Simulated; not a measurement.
Complexes of Mo with 0 d electrons: PBE0-D4/def2-TZVP single points on relaxed structures, gas phase. Core potentials for Mo, no spin–orbit coupling. Binding counts from free atoms in the multiplicity of their measured ground term, without zero-point energy. Names give formal oxidation states. A dash marks a value that wasn't run or was left out as unsound. The structures are stationary points that may keep the symmetry of their start. Remarks come from the PBE and PBE0 runs and from stability tests at other levels; not every state was tested. HOMO above LUMO (over both spins in singlets and doublets, within one spin in higher multiplets; at PBE or PBE0), or a gap under 0.15 eV within one spin, warns that the state may not be the lowest or that an electron is smeared out.

```
                       species  atoms    state            geometry  HOMO (eV)  LUMO (eV)  gap (eV)  vertical IE (eV)  vertical triplet (eV)  binding per atom (eV)  point group (within 0.1 Å)                                                                                   remarks
                       MoS2Cl2      5  singlet   B3LYP-D4/def2-SVP      -7.82      -4.11      3.70              9.54                   1.65                   3.35                         C2v           restricted SCF unstable in HF, spin-contaminated (⟨S²⟩ up to 0.83) (+1 doublet)
       MoO2(OtBu)2 (C8H18MoO4)     31  singlet     PBE-D4/def2-SVP      -8.37      -1.93      6.44                 –                      –                   4.29                           –                                 gap within one spin near zero at PBE or PBE0 (+1 doublet)
cis-MoO2(S2COMe)2 (C4H6MoO4S4)     19  singlet     PBE-D4/def2-SVP      -7.28      -2.88      4.41              8.79                   3.04                   4.24                           –  restricted SCF unstable in HF, gap within one spin near zero at PBE or PBE0 (+1 doublet)
     Mo(CtBu)(OH)3 (C5H12MoO3)     21  singlet     PBE-D4/def2-SVP      -6.59      -0.90      5.69              8.39                   2.97                   4.16                           –                                                             restricted SCF unstable in HF
cis-MoO2(hfac)2 (C10H2F12MoO6)     31  singlet  r2SCAN-D4/def2-SVP      -8.71      -3.89      4.83             10.18                   2.67                   4.92                           –  restricted SCF unstable in HF, gap within one spin near zero at PBE or PBE0 (+1 doublet)
```

Task: Estimate the rows for MoO2Br2 (MoBr2O2) (singlet, B3LYP-D4/def2-SVP geometry); MoO2(OH)2 (MoO4H2) (singlet, PBE0-D4/def2-SVP geometry).

Result: 
| species | atoms | state | geometry | HOMO (eV) | LUMO (eV) | gap (eV) | vertical IE (eV) | vertical triplet (eV) | binding per atom (eV) | point group (within 0.1 Å) | remarks |
| --- | --- | --- | --- | --- | --- | --- | --- | --- | --- | --- | --- |
| MoO2Br2 (MoBr2O2) | 5 | singlet | B3LYP-D4/def2-SVP | -9.24 | -4.00 | 5.23 | 11.16 | 3.45 | 3.85 | C2v | restricted SCF unstable in HF, gap within one spin near zero at PBE or PBE0 (+1 doublet), gap within one spin near zero at PBE or PBE0 (triplet) |
| MoO2(OH)2 (MoO4H2) | 7 | singlet | PBE0-D4/def2-SVP | -9.17 | -2.15 | 7.02 | 11.23 | 4.28 | 4.29 | C2 | – |

The gap (eV) runs from 3.70 (MoS2Cl2) to 7.02 (MoO2(OH)2). The vertical IE (eV) runs from 8.39 (Mo(CtBu)(OH)3) to 11.23 (MoO2(OH)2). The vertical triplet (eV) runs from 1.65 (MoS2Cl2) to 4.28 (MoO2(OH)2).

Wall-clock times, where recorded: B3LYP-D4/def2-SVP relaxation (2 runs, 5 atoms), 3.8 to 8.5 s each on 4 threads; PBE0-D4/def2-TZVP single point (21 runs, 5 to 31 atoms), 1.6 s to 3.7 min each on 2 to 4 threads, plus one NVIDIA H100 GPU for 8 of the runs; PBE0-D4/def2-SVP single point (2 runs, 31 atoms), 12 to 16 s each on 2 to 4 threads, plus one NVIDIA H100 GPU for one of the runs; PBE0-D4/def2-SVP relaxation (7 atoms), 46 s on 4 threads; PBE-D4/def2-SVP relaxation (3 runs, 19 to 31 atoms), 44 to 73 s each on 2 to 4 threads, plus one NVIDIA H100 GPU for one of the runs; r2SCAN-D4/def2-SVP relaxation (31 atoms), 2.9 min on one NVIDIA H100 GPU, with 2 threads. They ran on 2 to 4 threads of various AMD EPYC and Arm Neoverse processors, plus one NVIDIA H100 GPU for 11 of the runs. Launch command of the longest: `dft run in.yaml --threads 4 --pin off --events-out ev --progress --plain --max-ram 4787MiB`. The times give a sense of scale, and aren't a controlled comparison. The hosts and some GPUs were shared, so the times are rough. The program was a development build.
